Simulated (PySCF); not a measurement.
Basis-set dependence of PAt at CCSD

PySCF, UHF reference; triplet, unpaired electrons π ↑↑; De to P + At without counterpoise correction. Frozen cores follow the default of each basis and core potential.

| basis | relativity | functions | Re (Å) | ωe (cm⁻¹) | De (eV) | frozen orbitals |
| --- | --- | --- | --- | --- | --- | --- |
| def2-SVP | scalar-relativistic core potentials | 44 | 2.554 | 306 | 1.43 | 9 |
| cc-pV(D+d)Z/cc-pVDZ-PP | scalar-relativistic core potentials | 46 | 2.542 | 312 | 1.44 | 9 |
| x2c-TZVPPall | spin-free X2C | 125 | 2.488 | 339 | 1.81 | 39 |

Problem. How does each smaller set differ from the one with most functions, x2c-TZVPPall?

Solution. def2-SVP: +6.6 pm, -9.7 % in ωe, -0.38 eV in De; cc-pV(D+d)Z/cc-pVDZ-PP: +5.4 pm, -8.0 % in ωe, -0.37 eV in De. All at CCSD; the set with most functions is neither the basis-set limit nor always the best. The rows treat relativity differently, so the differences are not basis effects alone.

Correlated steps freeze the inner cores (9 to 39 orbitals); shallow outer-core shells are correlated. Correlated levels converge slowly with the basis: in double zeta they bind strong bonds too weakly, by up to about 1 eV, and carry superposition errors of some tenths. These are scalar-relativistic numbers at best; spin–orbit coupling would shift them, the dissociation energy most. The state is the lowest determinant that a PBE0 search found; another state may lie lower at other levels.
